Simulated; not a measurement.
Isolated molecules relaxed with PBE0-D4/def2-TZVP; ΔE leaves out vibrations. CCSD(T)/CBS is the MP2 limit (def2-TZVPP, def2-QZVPP) plus CCSD(T) − MP2 in def2-TZVPP, frozen cores. This one scheme is used for every species. DFT in def2-TZVPP. B3LYP here is the variant with VWN-RPA as its local correlation; programs differ in this. One conformer a species, not always the lowest.

Consider the formal exchange of groups at the Si–Si bond: `[CH3][AlH][O][SiH2][SiH3]` + `C#CO` → `OC#C[SiH3]` + `[CH3][AlH][O][SiH3]`.

| level | ΔE (kJ/mol) | difference from CCSD(T)/CBS |
| --- | --- | --- |
| PBE-D4 | -34.3 | 14.5 |
| r2SCAN-D4 | -47.8 | 1.0 |
| PBE0-D4 | -38.4 | 10.4 |
| ωB97X-V | -46.0 | 2.8 |
| ωB97M-V | -50.8 | -2.0 |
| B2PLYP | -56.4 | -7.6 |
| PBE | -39.3 | 9.5 |
| B3LYP | -54.2 | -5.4 |
| HF/def2-TZVPP | -67.4 | -18.6 |
| MP2/def2-TZVPP | -59.8 | -11.0 |
| CCSD/def2-TZVPP | -51.5 | -2.7 |
| CCSD(T)/def2-TZVPP | -50.2 | -1.4 |
| SCS-MP2/def2-QZVPP | -61.4 | -12.6 |
| HF/CBS(def2) | -68.3 | -19.5 |
| MP2/CBS(def2) | -58.4 | -9.6 |
| CCSD/CBS(def2) | -50.1 | -1.3 |
| CCSD(T)/CBS | -48.8 | 0 |

Largest T1 diagnostic among the species: 0.013.

From PBE to PBE0 (25 % exact exchange), in def2-TZVPP and without D4, ΔE moves by −3.8 kJ/mol. The D4 term adds +7.8 kJ/mol with B3LYP and +4.7 kJ/mol with PBE0; it sums over pairs of atoms, weighted by their polarisabilities, and B3LYP, whose exchange is more repulsive, gets the larger term. In def2-TZVPP, CCSD(T) changes the Hartree–Fock value by +17.2 kJ/mol (the triples alone add +1.3 kJ/mol) and MP2 changes it by +7.6 kJ/mol.

CCSD(T)/CBS has its own doubt, a few kJ/mol and more with outer-core shells, so smaller differences from it don't rank the levels.

Wall times of runs on species here (5 to 14 atoms): PBE-D4/def2-TZVPP single point (4 runs), 0.5 to 4.4 s each; B97M-V/def2-TZVPP single point (3 runs), 1.4 to 12 s each; MP2/def2-QZVPP single point (3 runs), 13 to 41 s each; PBE0-D4/def2-TZVP vibrational analysis (3 runs), 10 s to 3.6 min each. They ran on 2 to 4 threads of Arm Neoverse V1 or Arm Neoverse V2 (where recorded). Some hosts were shared, and the program was a development build.
